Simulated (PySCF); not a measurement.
Isomers of C6H12O, mass 100.089 u with the commonest isotopes. Level of theory: PySCF 2.14.0, PBE0-D3(BJ)/def2-TZVP geometry optimisation, gas phase. One conformer each, none proved a minimum here; rigid rotors.

Task: Order these by rotational constant B, smallest first.
A. `[CH3:1][CH2:2][CH2:3][CH2:4][CH2:5][CH:6]=[O:7]` with C1–C2–C3–C4 179°, C2–C3–C4–C5 180°, C3–C4–C5–C6 -178°, C4–C5–C6–O7 1° (hexanal)
B. `[OH:1][CH2:2][CH:3]1[CH2:4][CH2:5][CH2:6][CH2:7]1` with H–O1–C2–C3 -61°, O1–C2–C3–C4 -59°, C2–C3–C4–C5 -157°, C3–C4–C5–C6 42°, C4–C5–C6–C7 -35°, C5–C6–C7–C3 14°
C. `[CH3:1][C:2](=[O:3])[CH2:4][CH:5]([CH3:6])[CH3:7]` with C1–C2–C4–C5 -165°, C2–C4–C5–C6 69°
D. `[CH2:1]=[CH:2][O:3][CH2:4][CH2:5][CH2:6][CH3:7]` with C1–C2–O3–C4 0°, C2–O3–C4–C5 180°, O3–C4–C5–C6 179°, C4–C5–C6–C7 180°
E. `[OH:1][CH:2]1[CH2:3][CH2:4][CH2:5][CH2:6][CH2:7]1` with H–O1–C2–C3 -65°, O1–C2–C3–C4 -179°, C2–C3–C4–C5 -55°, C3–C4–C5–C6 55°, C4–C5–C6–C7 -55°

Result: A (873.9 MHz), D (938.8 MHz), C (1504 MHz), B (1706 MHz), E (2238 MHz).

Task: Order these by dipole moment, smallest first.
A. `[CH3:1][C:2](=[O:3])[CH2:4][CH:5]([CH3:6])[CH3:7]` with C1–C2–C4–C5 -165°, C2–C4–C5–C6 69° (4-methyl-2-pentanone)
B. `[OH:1][CH2:2][CH:3]1[CH2:4][CH2:5][CH2:6][CH2:7]1` with H–O1–C2–C3 -61°, O1–C2–C3–C4 -59°, C2–C3–C4–C5 -157°, C3–C4–C5–C6 42°, C4–C5–C6–C7 -35°, C5–C6–C7–C3 14°
C. `[CH2:1]=[CH:2][O:3][CH2:4][CH2:5][CH2:6][CH3:7]` with C1–C2–O3–C4 0°, C2–O3–C4–C5 180°, O3–C4–C5–C6 179°, C4–C5–C6–C7 180° (butyl vinyl ether)

Result: C (1.08 D), B (1.67 D), A (2.64 D).

Task: Order these by out-of-plane moment Σ m c² = (Ia + Ib − Ic)/2, largest first.
A. `[CH2:1]=[CH:2][O:3][CH2:4][CH2:5][CH2:6][CH3:7]` with C1–C2–O3–C4 0°, C2–O3–C4–C5 180°, O3–C4–C5–C6 179°, C4–C5–C6–C7 180° (butyl vinyl ether)
B. `[CH3:1][CH2:2][CH2:3][CH2:4][CH2:5][CH:6]=[O:7]` with C1–C2–C3–C4 179°, C2–C3–C4–C5 180°, C3–C4–C5–C6 -178°, C4–C5–C6–O7 1° (hexanal)
C. `[OH:1][CH:2]1[CH2:3][CH2:4][CH2:5][CH2:6][CH2:7]1` with H–O1–C2–C3 -65°, O1–C2–C3–C4 -179°, C2–C3–C4–C5 -55°, C3–C4–C5–C6 55°, C4–C5–C6–C7 -55°
D. `[OH:1][CH2:2][CH:3]1[CH2:4][CH2:5][CH2:6][CH2:7]1` with H–O1–C2–C3 -61°, O1–C2–C3–C4 -59°, C2–C3–C4–C5 -157°, C3–C4–C5–C6 42°, C4–C5–C6–C7 -35°, C5–C6–C7–C3 14°
E. `[CH3:1][C:2](=[O:3])[CH2:4][CH:5]([CH3:6])[CH3:7]` with C1–C2–C4–C5 -165°, C2–C4–C5–C6 69° (4-methyl-2-pentanone)

Result: E (33.16 u·Å²), C (15.73 u·Å²), D (15.26 u·Å²), B (7.72 u·Å²), A (6.25 u·Å²).

```json
{"SMILES": "C=COCCCC", "point group": "Cs", "Ia (u·Å²)": "47.88", "Ib (u·Å²)": "538.35", "Ic (u·Å²)": "573.73", "κ": "-0.99", "μa (D)": "0.90", "μb (D)": "0.59", "μc (D)": "0.00"}
{"SMILES": "OCC1CCCC1", "point group": "C1", "Ia (u·Å²)": "91.04", "Ib (u·Å²)": "296.25", "Ic (u·Å²)": "356.77", "κ": "-0.86", "μa (D)": "0.94", "μb (D)": "0.60", "μc (D)": "1.25"}
{"SMILES": "CC(=O)CC(C)C", "point group": "C1", "Ia (u·Å²)": "105.72", "Ib (u·Å²)": "335.99", "Ic (u·Å²)": "375.40", "κ": "-0.91", "μa (D)": "0.22", "μb (D)": "2.29", "μc (D)": "1.30"}
{"SMILES": "OC1CCCCC1", "point group": "near Cs", "Ia (u·Å²)": "116.45", "Ib (u·Å²)": "225.83", "Ic (u·Å²)": "310.83", "κ": "-0.55", "μa (D)": "1.47", "μb (D)": "0.07", "μc (D)": "0.96"}
{"SMILES": "CCCCCC=O", "point group": "–", "Ia (u·Å²)": "50.83", "Ib (u·Å²)": "578.29", "Ic (u·Å²)": "613.67", "κ": "-0.99", "μa (D)": "1.33", "μb (D)": "2.28", "μc (D)": "0.02"}
```

Run times: 5 timed runs behind this (PBE0-D3(BJ)/def2-TZVP geometry optimisation; inputs of 19 atoms) took 7.3 to 18 min of wall time each (median 11 min), on 2 threads of Intel Xeon at 2.5 GHz. The hosts were shared with other jobs.
